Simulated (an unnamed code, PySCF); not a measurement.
C₄H₁₀AlClO, singlet, geometry from GFN2-xTB (such geometries of metal compounds can be far from the true shape). Base run: CASSCF(2,2)/STO-3G run with PySCF.

The PySCF input:
```python
from pyscf import gto, scf, mcscf
import numpy

mol = gto.M(
    atom='''
Al   -0.01091042    0.35964579   -0.12385996
Cl    0.59338131    2.29661528   -0.28657549
C    -1.23141181   -0.51942605   -1.46059538
C    -1.60880691    0.37200821   -2.64579918
H    -2.14284677   -0.85059558   -0.94985622
H    -0.76124550   -1.43875112   -1.82724158
H    -0.72415790    0.66617032   -3.20698899
H    -2.10157644    1.28093914   -2.30612602
H    -2.28535887   -0.14931960   -3.32400883
O     0.51907220   -0.51818786    1.16893131
C     0.84910484   -1.46306822    2.14366023
C     0.43277614   -2.86440677    1.71718136
H     1.93229217   -1.43005314    2.31205308
H     0.34467995   -1.19236912    3.07895065
H     0.93682052   -3.13196371    0.79137374
H     0.69413534   -3.58414167    2.48835639
H    -0.64094080   -2.89291068    1.54731759
''',
    basis='sto-3g',
    verbose=4,
)

mf = scf.RHF(mol)
mf.kernel()
mc = mcscf.CASSCF(mf, 2, 2)
mc.fix_spin_(ss=0.0)
mc.kernel()
occ = numpy.linalg.eigvalsh(mc.fcisolver.make_rdm1(mc.ci, mc.ncas, mc.nelecas))[::-1]
ss = mc.fcisolver.spin_square(mc.ci, mc.ncas, mc.nelecas)[0]
print('natural occupations', occ.round(4), ' <S^2>', round(ss, 4))
```

Programs used: unnamed code, PySCF; a row that names a program was run with it.

The base run was repeated with changes; each row names its change, and settings that it needs were set with it.

| change | ΔE vs base (kcal/mol) | natural occupations | <S^2> of the state |
|---|---|---|---|
| base | 0.000 | 1.97 0.03 | 0.00 |
| orbitals = fixed (CASCI) | [?] | 2.00 0.00 | 0.00 |
| active space = 6 electrons, 8 orbitals | [?] | [?] | 0.00 |
| orbitals = fixed (CASCI); correction = SC-NEVPT2 | -164.1 | 2.00 0.00 | 0.00 |
| start = MP2 natural orbitals | 0.000 | 1.97 0.03 | 0.00 |
| code = unnamed | 0.014 | - | - |
| state_average = 2 states | 22.97 | - | - |
| active space = 6 electrons, 7 orbitals | -18.68 | 1.99 1.98 1.97 0.03 0.02 0.01 0.00 | 0.00 |
| correction = SC-NEVPT2 | -166.0 | 1.97 0.03 | 0.00 |
| code = unnamed; correction = SC-NEVPT2, all electrons | -166.0 | - | - |
| active space = 6 electrons, 5 orbitals | [?] | [?] | 0.00 |

Q: Fill in the missing entries.

A: 
- orbitals = fixed (CASCI), ΔE vs base (kcal/mol): 9.25
- active space = 6 electrons, 8 orbitals, ΔE vs base (kcal/mol): -19.37
- active space = 6 electrons, 8 orbitals, natural occupations: 1.99 1.98 1.97 0.03 0.02 0.01 0.00 0.00
- active space = 6 electrons, 5 orbitals, ΔE vs base (kcal/mol): -11.24
- active space = 6 electrons, 5 orbitals, natural occupations: 2.00 1.98 1.97 0.03 0.02

Active orbitals are taken around the Fermi level unless the row says otherwise; CASSCF can end in different local minima, and two programs can end on different orbitals. State-averaged rows give the lowest state.
